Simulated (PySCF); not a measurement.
Magnetic shielding above rings: a mixed set.

Definitions: NICS(0) = −σiso at the ring centroid; NICS(1) = −σiso and NICS(1)zz = −σzz at ±1 Å along the ring normal z. Level: GIAO PBE0/pcSseg-1 (PySCF, non-relativistic, gas phase) on the GFN2-xTB geometries, one conformer each. Atom numbers follow the mapped SMILES.

Question: Order these rings by mean NICS(1)zz, lowest (most negative) first (ppm).
A. ring N3–N4–C5–C6–C11 in `[CH3:1][CH2:2][n:3]1[n:4][cH:5][c:6]2[cH:7][cH:8][cH:9][cH:10][c:11]12`
B. ring C3–C4–N5–N6–C7–C8 in `[CH:1]#[C:2][c:3]1[cH:4][n:5][n:6][cH:7][c:8]1[CH:9]([CH3:10])[CH3:11]`
C. ring N4–C5–C6–C7–N11 in `[CH:1]#[C:2][CH2:3][n:4]1[cH:5][cH:6][c:7]([CH:8]2[CH2:9][CH2:10]2)[n:11]1`
D. ring C2–C3–P4–C5 in `[SiH3:1][CH:2]1[CH2:3][PH:4][CH2:5]1`
E. ring C3–C4–P9 in `[CH3:1][CH2:2][C@@H:3]1[C@H:4]([C:5]([F:6])([F:7])[F:8])[P@H:9]1=[O:10]`
F. ring C2–Si3–Si4–Si6 in `[CH3:1][C@H:2]1[SiH2:3][Si@@H:4]([SiH3:5])[SiH2:6]1`
G. ring C2–C3–P4–C10 in `[CH3:1][C@H:2]1[CH2:3][P@:4](=[O:5])([C:6]([F:7])([F:8])[F:9])[CH2:10]1`

Answer: A (-31.8), C (-27.9), B (-25.6), E (-11.9), G (-1.0), F (7.7), D (10.1).

```tsv
SMILES	ring	NICS(0)	NICS(1)	NICS(1)zz	HOMA	rms pucker (Å)	ring atoms with four or more neighbours
CCn1ncc2ccccc21	5-membered ring with 2 N; formal bonds all aromatic	-13.5	-12.7	-31.8	0.86	0.00	0
C#CCn1ccc(C2CC2)n1	5-membered ring with 2 N; formal bonds all aromatic	-12.6	-11.3	-27.9	0.95	0.00	0
C#Cc1cnncc1C(C)C	6-membered ring with 2 N; formal bonds all aromatic	-5.5	-11.0	-25.6	0.97	0.00	0
CC[C@@H]1[C@H](C(F)(F)F)[P@H]1=O	3-membered ring with P; formal bonds all single	-22.7	-6.5	-11.9	–	0.00	3
C[C@H]1C[P@](=O)(C(F)(F)F)C1	4-membered ring with P; formal bonds all single	-4.0	-2.5	-1.0	–	0.09	4
C[C@H]1[SiH2][Si@@H]([SiH3])[SiH2]1	4-membered ring with 3 Si; formal bonds all single	1.1	-0.5	7.7	–	0.03	4
[SiH3]C1CPC1	4-membered ring with P; formal bonds all single	3.2	0.4	10.1	–	0.14	3
```

NICS(0) gives another order. The isotropic NICS(1) gives the same order. HOMA uses Krygowski's 1993 parameters; it is left out where a ring has a four-coordinate atom, a triple bond, no multiple bond or a kind of bond without parameters. NICS(1) and NICS(1)zz are means over the two faces.

Run times: 7 timed runs behind this (PBE0/pcSseg-1 NMR shielding; inputs of 14 to 21 atoms) took 11 s to 2.4 min of wall time each (median 63 s), on one thread of various Arm Neoverse and Intel Xeon processors (where recorded). Some hosts were shared, so the times are rough.
